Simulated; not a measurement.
Consider the substitution at a C–C bond: `C#CC[CH2][GeH3]` + `BO` → `BO[CH2][GeH3]` + `C#CC`.

Calculated with an electronic-structure code (gas phase, PBE0-D4/def2-TZVP geometries, no zero-point term in ΔE). CCSD(T)/CBS adds triple-zeta CCSD(T) − MP2 to the extrapolated MP2 energy (def2 sets, frozen cores). This one scheme is used for every species. DFT in def2-TZVPP. For Ge outer-core shells are correlated without core-valence functions, which leaves a few kJ/mol of doubt a bond. Scalar relativity is left out up to krypton. Each species was taken in one conformer, which may not be the lowest.

| level | ΔE (eV) |
| --- | --- |
| PBE-D4 | 0.49 |
| CCSD/CBS(def2) | 0.58 |

(1) What does CCSD(T)/CBS give? (An estimate is asked.)

Largest T1 diagnostic among the species: 0.014.

Results:

(1) The calculation gave: +0.59 eV. The listed levels differ from it by -0.10, -0.01 eV.

From PBE to PBE0 (25 % exact exchange), in def2-TZVPP and without D4, ΔE moves by +0.05 eV. In def2-TZVPP, CCSD(T) changes the Hartree–Fock value by +0.09 eV (the triples alone add +0.01 eV) and MP2 changes it by +0.17 eV.

CCSD(T)/CBS has its own doubt, a few kJ/mol and more with outer-core shells, so smaller differences from it don't rank the levels.

Wall times of runs on species here: PBE0-D4/def2-TZVP vibrational analysis (2 runs), 13 to 21 s each. They ran on 2 to 4 threads of Arm Neoverse V1 (where recorded). Some shared hosts; development build.
